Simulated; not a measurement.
Cost and result up the ladder for trans-NiBr2(en)2 (C₄H₁₆Br₂N₄Ni) (27 atoms). Charge 0, multiplicity 3. Geometry: r2SCAN-D4/def2-SVP.

```
atom   x (Å)   y (Å)   z (Å)
 Br1   0.244  -2.472   0.637
 Br2  -0.244   2.473  -0.637
  C3  -0.490   1.003   2.674
  C4  -1.664   0.084   2.371
  C5   0.423  -0.328  -2.848
  C6   1.730  -0.758  -2.197
  N7   0.681   0.542   1.919
  N8  -1.893   0.068   0.921
  N9  -0.678  -0.577  -1.909
 N10   1.890  -0.034  -0.930
Ni11   0.000   0.000   0.000
 H12   1.073  -0.313   2.324
 H13   1.403   1.265   1.899
 H14  -0.314   1.045   3.765
 H15  -0.718   2.023   2.322
 H16  -1.412  -0.948   2.668
 H17  -2.552   0.403   2.948
 H18  -2.324   0.941   0.603
 H19  -2.493  -0.716   0.661
 H20  -0.887  -1.577  -1.837
 H21  -1.519  -0.078  -2.203
 H22   0.294  -0.847  -3.816
 H23   0.444   0.758  -3.039
 H24   1.686  -1.832  -1.951
 H25   2.571  -0.598  -2.898
 H26   2.137   0.947  -1.090
 H27   2.612  -0.472  -0.356
```

The program on 2 threads of AMD EPYC 7R13 on a shared host and a share (18 GiB) of an NVIDIA H100 80GB HBM3. Times are rough, and most runs start from the orbitals of an earlier one. PBE0-D4/def2-TZVP serves as the yardstick here, not as an exact answer. Differences are given only for rows in sets of like size (and for xTB, whose basis is part of the method), since another set adds its own error. Binding counts from free atoms at the same level (Br doublet, C triplet, N quartet, Ni triplet, H doublet; other spins of the atoms weren't run), without zero-point energy or a counterpoise term.

B3LYP takes the VWN-RPA correlation. Correlated methods freeze 31 core orbitals; core or outer-core shells of Br, Ni are correlated, in sets that lack core-valence functions. Single mean-field runs in def2-TZVP are fitted with def2-universal-jkfit. No other spin state of charge 0 was run.

Correlated methods converge slowly with the basis.

```tsv
level	functions	wall time	binding energy per atom (eV)	difference from PBE0-D4/def2-TZVP (eV)
PBE-D4/def2-SVP	287	3.4 s	3.90	–
PBE0-D4/def2-SVP	287	3.9 s	3.83	–
PBE-D4/def2-TZVP (with forces)	485	5.5 s	3.83	0.07
PBE0-D4/def2-TZVP	485	6 s	3.77	0.00
MP2/def2-TZVP	485	6 s	3.65	-0.12
r2SCAN-D4/def2-TZVP	485	7.5 s	3.76	-0.01
B3LYP-D4/def2-TZVP	485	8.5 s	3.75	-0.02
```
